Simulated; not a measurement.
Reactions of GeH₁₄Si₅ (`[SiH3][SiH2][SiH2][GeH2][SiH2][SiH3]`).

Program: an electronic-structure code. Geometries: PBE0-D4/def2-TZVP. ΔE: electronic, gas phase. CCSD(T)/CBS is the MP2 limit (def2-TZVPP, def2-QZVPP) plus CCSD(T) − MP2 in def2-TZVPP, frozen cores. This one scheme is used for every species. Functionals use def2-TZVPP. Elements past krypton have def2 core potentials. For As, Ge, I outer-core shells are correlated without core-valence functions, which leaves a few kJ/mol of doubt a bond. Scalar relativity is left out up to krypton. One conformer a species, not always the lowest.

```
                                                                                                                      reaction  CCSD(T)/CBS(def2) (kJ/mol)
                               `[SiH3][SiH2][SiH2][GeH2][SiH2][SiH3]` + `CCO` → `CCO[SiH3]` + `[SiH3][SiH2][GeH2][SiH2][SiH3]`                           ?
           `[SiH3][SiH2][SiH2][GeH2][SiH2][SiH3]` + `O[SiH2][AlH2]` → `[AlH2][SiH2]O[SiH3]` + `[SiH3][SiH2][GeH2][SiH2][SiH3]`                         -92
`[SiH3][SiH2][SiH2][GeH2][SiH2][SiH3]` + `F[SiH]1[CH2][AlH]1` → `F[Si]1([SiH3])[CH2][AlH]1` + `[SiH3][SiH2][GeH2][SiH2][SiH3]`                           4
               `[SiH3][SiH2][SiH2][GeH2][SiH2][SiH3]` + `BN[SiH2]Cl` → `BN([SiH2][SiH3])[SiH2]Cl` + `[SiH3][SiH2][SiH2][GeH3]`                           ?
             `[SiH3][SiH2][SiH2][GeH2][SiH2][SiH3]` + `[SiH3][GeH3]` → `[SiH3][SiH2][SiH2][SiH2][GeH3]` + `[SiH3][SiH2][GeH3]`                          18
                                    `[SiH3][SiH2][SiH2][GeH2][SiH2][SiH3]` + HI → `[SiH3][SiH2]I` + `[SiH3][SiH2][SiH2][GeH3]`                         -55
                                `[SiH3][SiH2][SiH2][GeH2][SiH2][SiH3]` + CH₃SH → `CS[SiH2][SiH3]` + `[SiH3][SiH2][SiH2][GeH3]`                         -22
          `[SiH3][SiH2][SiH2][GeH2][SiH2][SiH3]` + `C1[SiH2][AsH]1` → `[SiH3][As]1C[SiH2]1` + `[SiH3][SiH2][GeH2][SiH2][SiH3]`                         -30
 `[SiH3][SiH2][SiH2][GeH2][SiH2][SiH3]` + `N[SiH]1C[SiH2]1` → `N[Si@@H]1[SiH2][C@H]1[SiH3]` + `[SiH3][SiH2][GeH2][SiH2][SiH3]`                         -18
                               `[SiH3][SiH2][SiH2][GeH2][SiH2][SiH3]` + `CSS` → `CSS[SiH3]` + `[SiH3][SiH2][GeH2][SiH2][SiH3]`                           ?
```

(1) Fill in the missing values. (Best estimate.)

Largest T1 diagnostic: 0.014, for `F[Si]1([SiH3])[CH2][AlH]1`.

Answers

(1) The calculation gave: `[SiH3][SiH2][SiH2][GeH2][SiH2][SiH3]` + `CCO` → `CCO[SiH3]` + `[SiH3][SiH2][GeH2][SiH2][SiH3]`: -77.0 kJ/mol; `[SiH3][SiH2][SiH2][GeH2][SiH2][SiH3]` + `BN[SiH2]Cl` → `BN([SiH2][SiH3])[SiH2]Cl` + `[SiH3][SiH2][SiH2][GeH3]`: -4.2 kJ/mol; `[SiH3][SiH2][SiH2][GeH2][SiH2][SiH3]` + `CSS` → `CSS[SiH3]` + `[SiH3][SiH2][GeH2][SiH2][SiH3]`: -47.9 kJ/mol.

Wall times of runs on species here (2 to 20 atoms): PBE0-D4/def2-TZVPP single point (24 runs), 0.35 to 6.5 s each on 2 to 8 threads, plus one NVIDIA H100 GPU for 4 of the runs; CCSD(T)/def2-QZVPP single point (2 runs), 2.6 to 14 s each on 2 to 4 threads; MP2/def2-QZVPP single point (22 runs), 5.5 to 30 s each on 2 to 8 threads, plus one NVIDIA H100 GPU for 4 of the runs; PBE0-D4/def2-TZVP relaxation (24 runs), 2 to 93 s each on 2 to 8 threads, plus one NVIDIA H100 GPU for 4 of the runs; CCSD(T)/def2-TZVPP single point (24 runs), 0.8 s to 12 min each on 2 to 8 threads, plus one NVIDIA H100 GPU for 4 of the runs; PBE0-D4/def2-TZVP vibrational analysis (16 runs), 3.6 s to 3 min each on 2 to 8 threads. They ran on various AMD EPYC, Arm Neoverse and Intel Xeon processors (where recorded). Some hosts and some GPUs were shared, and the program was a development build.
